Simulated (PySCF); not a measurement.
PySCF input (PW6B95/def2-TZVPD):

```python
from pyscf import gto, scf, dft

mol = gto.M(
    atom='''
    C    -1.40547486    0.30099854    0.07374885
    S     0.21935365   -0.50422896   -0.16615706
    O     1.26866513    0.60802811    0.23096221
    H    -1.53048985    0.62032050    1.11720610
    H    -2.19873660   -0.41231802   -0.18333439
    H    -1.49690385    1.18944476   -0.56554948
    ''',
    basis='def2-tzvpd',
    charge=-1,
    spin=0,
    verbose=4,
)

mf = dft.RKS(mol, xc='pw6b95').density_fit(auxbasis='def2-universal-jkfit')
mf.grids.level = 3
mf.conv_tol = 1e-9
mf.max_cycle = 100
mf.max_memory = 1500
mf.kernel()
if not mf.converged:
    mf = mf.newton()
    mf.kernel(mf.make_rdm1())
mf.analyze()
```

Output:

```
PySCF version 2.14.0

[INPUT] verbose = 4
[INPUT] num. atoms = 6
[INPUT] num. electrons = 34
[INPUT] charge = -1
[INPUT] spin (= nelec alpha-beta = 2S) = 0
[INPUT] symmetry False subgroup None
[INPUT] Mole.unit = angstrom
[INPUT] Symbol           X                Y                Z      unit          X                Y                Z       unit  Magmom
[INPUT]  1 C     -1.405474860000   0.300998540000   0.073748850000 AA   -2.655962560361   0.568804804494   0.139365128502 Bohr   0.0
[INPUT]  2 S      0.219353650000  -0.504228960000  -0.166157060000 AA    0.414518322924  -0.952854638474  -0.313991337063 Bohr   0.0
[INPUT]  3 O      1.268665130000   0.608028110000   0.230962210000 AA    2.397429639486   1.149006603937   0.436455322024 Bohr   0.0
[INPUT]  4 H     -1.530489850000   0.620320500000   1.117206100000 AA   -2.892206652927   1.172235854453   2.111213553693 Bohr   0.0
[INPUT]  5 H     -2.198736600000  -0.412318020000  -0.183334390000 AA   -4.155009994057  -0.779168134023  -0.346451786314 Bohr   0.0
[INPUT]  6 H     -1.496903850000   1.189444760000  -0.565549480000 AA   -2.828738311307   2.247724836699  -1.068733627090 Bohr   0.0

nuclear repulsion = 104.105668913108
number of shells = 58
number of NR pGTOs = 212
number of NR cGTOs = 150
basis = def2-tzvpd
ecp = {}

******** <class 'pyscf.df.df_jk.DFRKS'> ********
method = DFRKS
initial guess = minao
damping factor = 0
level_shift factor = 0
DIIS = <class 'pyscf.scf.diis.CDIIS'>
diis_start_cycle = 1
diis_space = 8
diis_damp = 0
SCF conv_tol = 1e-09
SCF conv_tol_grad = None
SCF max_cycles = 100
direct_scf = False
XC library pyscf.dft.libxc version 7.1.2
    S. Lehtola, C. Steigemann, M. J. T. Oliveira, and M. A. L. Marques,  SoftwareX 7, 1–5 (2018)
XC functionals = pw6b95
    Y. Zhao and D. G. Truhlar,  J. Phys. Chem. A 109, 5656 (2005)
radial grids:
    Treutler-Ahlrichs [JCP 102, 346 (1995); DOI:10.1063/1.469408] (M4) radial grids

becke partition: Becke, JCP 88, 2547 (1988); DOI:10.1063/1.454033
pruning grids: <function nwchem_prune>
grids dens level: 3
symmetrized grids: False
atomic radii adjust function: <function treutler_atomic_radii_adjust>
small_rho_cutoff = 0
Set gradient conv threshold to 3.16228e-05
Initial guess from minao.
tot grids = 76504
******** <class 'pyscf.df.df.DF'> ********
auxbasis = def2-universal-jkfit
init E= -513.904272172795
  HOMO = -0.233205365927169  LUMO = -0.0525507786406047  gap/eV = 4.91586
cycle= 1 E= -513.629830161064  delta_E= 0.274  |g|= 0.958  |ddm|=  1.9
  HOMO = 0.160698912561291  LUMO = 0.173749620425401  gap/eV = 0.35513
cycle= 2 E= -508.696180039151  delta_E= 4.93  |g|= 3.19  |ddm|= 95.1
[...]
cycle= 12 E= -513.83863064401  delta_E= -4.55e-11  |g|= 2.54e-06  |ddm|= 7.32e-05
  HOMO = 0.0332781082186528  LUMO = 0.145450525647631  gap/eV = 3.05237
Extra cycle  E= -513.838630644013  delta_E= -3.75e-12  |g|= 3e-06  |ddm|= 2.73e-05
converged SCF energy = -513.838630644013
**** SCF Summaries ****
Total Energy =                        -513.838630644013278
Nuclear Repulsion Energy =             104.105668913108175
One-electron Energy =                 -921.852235722513910
Two-electron Energy =                  303.907936165392471
Two-electron Coulomb Energy =          345.429982541288268
DFT Exchange-Correlation Energy =      -41.522046375895776
HOMO-LUMO gap [eV] =                     3.052366951456506
**** MO energy ****
MO #1   energy= -89.0390217659981  occ= 2
MO #2   energy= -19.0133719873089  occ= 2
MO #3   energy= -10.1238209523287  occ= 2
MO #4   energy= -7.8340686850901   occ= 2
MO #5   energy= -5.77125358841609  occ= 2
MO #6   energy= -5.76768292842639  occ= 2
MO #7   energy= -5.76198658714665  occ= 2
MO #8   energy= -0.751759570653995 occ= 2
MO #9   energy= -0.564683656618527 occ= 2
MO #10  energy= -0.402614470494633 occ= 2
MO #11  energy= -0.259500020781773 occ= 2
MO #12  energy= -0.253870061656035 occ= 2
MO #13  energy= -0.199217602986458 occ= 2
MO #14  energy= -0.140840026293746 occ= 2
MO #15  energy= -0.12296468440423  occ= 2
MO #16  energy= -0.0383286319763769 occ= 2
MO #17  energy= 0.0332781082186528 occ= 2
MO #18  energy= 0.145450525647631  occ= 0
MO #19  energy= 0.14866267478263   occ= 0
MO #20  energy= 0.162641248609774  occ= 0
MO #21  energy= 0.163536127107043  occ= 0
MO #22  energy= 0.207302256743691  occ= 0
MO #23  energy= 0.220207593451555  occ= 0
MO #24  energy= 0.243022329431403  occ= 0
MO #25  energy= 0.246209623235393  occ= 0
MO #26  energy= 0.263976679221519  occ= 0
MO #27  energy= 0.264057830980617  occ= 0
MO #28  energy= 0.272024354381665  occ= 0
MO #29  energy= 0.293957690204198  occ= 0
MO #30  energy= 0.303622608758054  occ= 0
MO #31  energy= 0.327570892498279  occ= 0
MO #32  energy= 0.331185835088644  occ= 0
MO #33  energy= 0.34312409184298   occ= 0
MO #34  energy= 0.377809296622188  occ= 0
MO #35  energy= 0.399214513547147  occ= 0
MO #36  energy= 0.404261244125714  occ= 0
MO #37  energy= 0.406552250228002  occ= 0
MO #38  energy= 0.415281798923139  occ= 0
MO #39  energy= 0.417794083512561  occ= 0
MO #40  energy= 0.42571454830174   occ= 0
MO #41  energy= 0.451380487192922  occ= 0
MO #42  energy= 0.456761940049074  occ= 0
MO #43  energy= 0.474061341257315  occ= 0
MO #44  energy= 0.476623225386767  occ= 0
MO #45  energy= 0.501436702130754  occ= 0
MO #46  energy= 0.516043934858497  occ= 0
MO #47  energy= 0.528461061197502  occ= 0
MO #48  energy= 0.547556486187622  occ= 0
MO #49  energy= 0.548346280893807  occ= 0
MO #50  energy= 0.567578198513715  occ= 0
MO #51  energy= 0.602431371754708  occ= 0
MO #52  energy= 0.626728430928243  occ= 0
MO #53  energy= 0.629218696281521  occ= 0
MO #54  energy= 0.658553990308571  occ= 0
MO #55  energy= 0.660216036003796  occ= 0
MO #56  energy= 0.690951945602354  occ= 0
MO #57  energy= 0.705790067533973  occ= 0
MO #58  energy= 0.737101268942405  occ= 0
MO #59  energy= 0.780091069660845  occ= 0
MO #60  energy= 0.786995132080335  occ= 0
MO #61  energy= 0.79901648538588   occ= 0
MO #62  energy= 0.815985832233462  occ= 0
MO #63  energy= 0.849105507103369  occ= 0
MO #64  energy= 0.857134902275299  occ= 0
MO #65  energy= 0.860327397660074  occ= 0
MO #66  energy= 0.86451184835917   occ= 0
MO #67  energy= 0.889549568942647  occ= 0
MO #68  energy= 0.904571338483253  occ= 0
MO #69  energy= 0.942851208183154  occ= 0
MO #70  energy= 1.02274828247793   occ= 0
MO #71  energy= 1.04851087116756   occ= 0
MO #72  energy= 1.10245197946959   occ= 0
MO #73  energy= 1.10666467959496   occ= 0
MO #74  energy= 1.12925219473031   occ= 0
MO #75  energy= 1.16012709189623   occ= 0
MO #76  energy= 1.20994912725565   occ= 0
MO #77  energy= 1.26224660266507   occ= 0
MO #78  energy= 1.29830100363623   occ= 0
MO #79  energy= 1.35622507427782   occ= 0
MO #80  energy= 1.38432389695005   occ= 0
MO #81  energy= 1.74936524608167   occ= 0
MO #82  energy= 1.78477950065981   occ= 0
MO #83  energy= 1.78800744533524   occ= 0
MO #84  energy= 1.81887969490457   occ= 0
MO #85  energy= 1.82031753973896   occ= 0
MO #86  energy= 1.83587776954348   occ= 0
MO #87  energy= 1.83892951823332   occ= 0
MO #88  energy= 1.87883238622759   occ= 0
MO #89  energy= 1.92408169883421   occ= 0
MO #90  energy= 1.93562093958653   occ= 0
MO #91  energy= 1.96028523337555   occ= 0
MO #92  energy= 1.97174657866802   occ= 0
MO #93  energy= 2.009074360875     occ= 0
MO #94  energy= 2.02402302529256   occ= 0
MO #95  energy= 2.07211261865595   occ= 0
MO #96  energy= 2.09555431986247   occ= 0
MO #97  energy= 2.15055172998951   occ= 0
MO #98  energy= 2.16972207460183   occ= 0
MO #99  energy= 2.17241076845465   occ= 0
MO #100 energy= 2.2351484467116    occ= 0
MO #101 energy= 2.27523508254192   occ= 0
MO #102 energy= 2.36292704252785   occ= 0
MO #103 energy= 2.36856867661884   occ= 0
MO #104 energy= 2.4452369543015    occ= 0
MO #105 energy= 2.52326522559988   occ= 0
MO #106 energy= 2.56023334822034   occ= 0
MO #107 energy= 2.60463010053732   occ= 0
[...]
```
